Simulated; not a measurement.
## Relative stability

The two ends of one reaction step of CH4AlCl5Sn, closed shell (PBE0-D4/def2-TZVP).

A:

Al1  (0.152, -2.223, 1.021)
C2  (-1.103, 0.549, -0.341)
Cl3  (0.045, -3.308, -0.752)
Cl4  (-1.340, -2.505, 2.446)
Sn5  (0.748, 1.555, -0.594)
H6  (1.288, -1.176, 1.263)
Cl7  (0.486, 3.451, -1.884)
Cl8  (1.656, 2.238, 1.413)
Cl9  (2.316, 0.241, -1.657)
H10  (-1.261, 0.349, 0.720)
H11  (-1.090, -0.369, -0.930)
H12  (-1.897, 1.199, -0.706)
(Å)

B:

```csv
atom,x (Å),y (Å),z (Å)
Al1,-0.7670,-1.5473,0.5317
C2,-1.8503,-0.0335,0.0195
Cl3,-0.4123,-3.1373,-0.7831
Cl4,0.0189,-1.7365,2.4629
Sn5,1.8132,1.0047,-0.3789
H6,1.2647,-0.6057,-0.2290
Cl7,0.9301,1.9490,-2.2752
Cl8,1.1601,2.2590,1.4252
Cl9,4.0995,1.0586,-0.5264
H10,-2.9093,-0.2855,0.1357
H11,-1.6978,0.2359,-1.0287
H12,-1.6499,0.8385,0.6461
```

Basis: def2-TZVPP; cores frozen in the correlated methods. Filled d shells of the heavier atoms are correlated. Core potentials replace the inner electrons of the atoms past krypton. The def2 sets are not built for correlating such inner shells, so the correlated values are less sure here. B3LYP uses VWN-RPA correlation.

Task: Which structure is lower at CCSD(T), and by how much? (Judge from chemistry; the value comes from the calculation.)

Result: By the calculation: B, by 4.9 kJ/mol (electronic energy, against the other). By their contacts, A is a complex of CH₃Cl₃Sn ([CH3][Sn]([Cl])([Cl])[Cl]) + AlHCl₂ ([Cl][AlH][Cl]) and B is a complex of CH₃AlCl₂ ([CH3][Al]([Cl])[Cl]) + SnHCl₃ ([Cl][SnH]([Cl])[Cl]).

All methods give the same order:

| method | E(B) − E(A) (kJ/mol) |
| --- | --- |
| SPW92 | -17.7 |
| PBE-D4 | -12.5 |
| BLYP-D4 | -8.8 |
| r2SCAN-D4 | -11.8 |
| B97M-V | -10.6 |
| PBE0-D4 | -11.5 |
| B3LYP-D4 | -8.7 |
| r2SCAN0-D4 | -10.9 |
| BHLYP-D4 | -7.8 |
| CAM-B3LYP-D4 | -8.7 |
| wB97X-V | -6.5 |
| wB97M-V | -9.0 |
| B2PLYP | -5.8 |
| PBE-QIDH | -7.6 |
| RPA on PBE | -1.3 |
| HF | -1.7 |
| MP2 | -1.8 |
| CCSD | -4.6 |
| CCSD(T) | -4.9 |

The T1 diagnostic stays at or below 0.011.

Labels in which every atom is bracketed show which atoms are joined, not bond orders.

For scale, one of the runs: CCSD(T)/def2-TZVPP, 389 basis functions, launched by `dft run in.yaml --threads 4 --pin off --events-out ev --progress --plain --max-ram 66560MiB --backend cuda --devices 0, --max-vram 37GiB`. Hardware: 4 CPU threads of an AMD EPYC 7R13 and a share of one NVIDIA H100, shared host. Wall time 29 s; peak host memory 1.6 GiB.
